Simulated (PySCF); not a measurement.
A homologous series of growing length: n-germane methyl/methyl. Isolated molecules, 0 K electronic values unless said otherwise. One relaxed conformer stands for each flexible species; it need not be the lowest. Strings in code marks are SMILES.

The numbers are results of TPSSh-D3(BJ)/def2-TZVP // PBE0-D3(BJ)/def2-SVP run with PySCF 2.14.0, not measurements. Delta-SCF ions had no search for a lower state. 

```tsv
n	species	vertical ionisation energy (Delta-SCF) (eV)
2	`[GeH2]([GeH2][CH3])[CH3]` (C–Ge–Ge–C torsion 179°)	9.37
3	`[GeH2]([CH3])[GeH2][GeH2][CH3]` (C–Ge–Ge–Ge torsion 180°, Ge–Ge–Ge–C torsion 180°)	8.90
4	`[CH3][GeH2][GeH2][GeH2][GeH2][CH3]`	8.51
5	`[GeH2]([CH3])[GeH2][GeH2][GeH2][GeH2][CH3]`	8.24
6	`[CH3][GeH2][GeH2][GeH2][GeH2][GeH2][GeH2][CH3]`	8.02
```

### Question
Fit the vertical ionisation energy (Delta-SCF) to a + b/n by least squares and give the limit of the infinite chain.

### Answer
a = 7.45 eV and b = 3.98 eV, with a largest residual of 0.12 eV. The limit a is a rough one, since the points bend away from a straight line in 1/n and the longest chain lies below the fit.
